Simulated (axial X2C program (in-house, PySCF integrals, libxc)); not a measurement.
# CnH⁻ at several levels of theory

Calculated with an in-house relativistic program for diatomic molecules. Spin-free means the one-electron spin-free X2C Hamiltonian; two-component (2c) means X2C with spin–orbit coupling and atomic mean-field two-electron Coulomb and Gaunt terms, so the difference of the two also holds small scalar two-electron terms. Basis: Cn dyall-acv3z [15s17p13d8f4g], H dyall-av3z [7s3p2d] (cores contracted in-house); Gaussian nuclei, density fitting, unrestricted open shells. Masses: Cn 285 u (mass number), H 1.008 u.

State, spin-free: M_S = 0, Λ = 0 (closed shell); electrons by block: σα: 19, σβ: 19, π+α: 11, π+β: 11, π-α: 11, π-β: 11, δ+α: 6, δ+β: 6, δ-α: 6, δ-β: 6, φ+α: 2, φ+β: 2, φ-α: 2, φ-β: 2. Fragments: Cn + H-.

State, 2c: Ω = 0 (closed shell); electrons by block: 1/2: 30, -1/2: 30, 3/2: 17, -3/2: 17, 5/2: 8, -5/2: 8, 7/2: 2, -7/2: 2. Fragments: Cn + H- for PBE0, PBEsol; Cn- + H for HF.

```csv
Hamiltonian,level,Re (Å),ωe (cm⁻¹),ωexe (cm⁻¹),αe (cm⁻¹),De (eV),k (mdyn/Å),μ (D)
spin-free,PBEsol,2.074,729.2,30.6,0.273,0.750,0.315,-3.96
2c,PBE0,1.735,1345.9,79.8,0.402,1.35,1.07,-0.77
2c,HF,1.683,1520.3,104,0.429,n/a,1.37,0.16
2c,PBEsol,1.751,1318.7,72.3,0.381,1.50,1.03,-1.03
```

Dipoles are positive if H is the positive end and refer to the centre of mass.

Occupations by symmetry block were frozen at the best pattern of an incomplete PBE0 search. Closed shells are restricted here (equal orbitals for both partners); the stretched side of such a curve lies too high. Dissociation energies refer to the lowest single-determinant-based atoms at the same level and basis. De is not given where an atomic determinant may have missed its ground term or J level, or where the truncated virtual space spoils (T). The bond is weak and the correlated curve of this state has no minimum in the scanned range, so this well may be an artefact of the functional. The highest occupied level of some functionals is positive through self-interaction error; at Hartree–Fock it is bound.

No reliable constants came from CCSD (2c), CCSD (spin-free), CCSD(T) (2c), CCSD(T) (spin-free), HF (spin-free), MP2 (2c), MP2 (spin-free), PBE0 (spin-free): no minimum in range, unconverged points, a curve that is not smooth, a change of character along it, or the two Hamiltonians disagreeing along it.

Rough cost a point (2c) on 1 thread(s) of a shared host, integrals apart: PBE0 1.4 s, HF 1.2 s, PBEsol 0.7 s.

The whole task took 7 min on 1 thread of Arm Neoverse N1 (shared host).
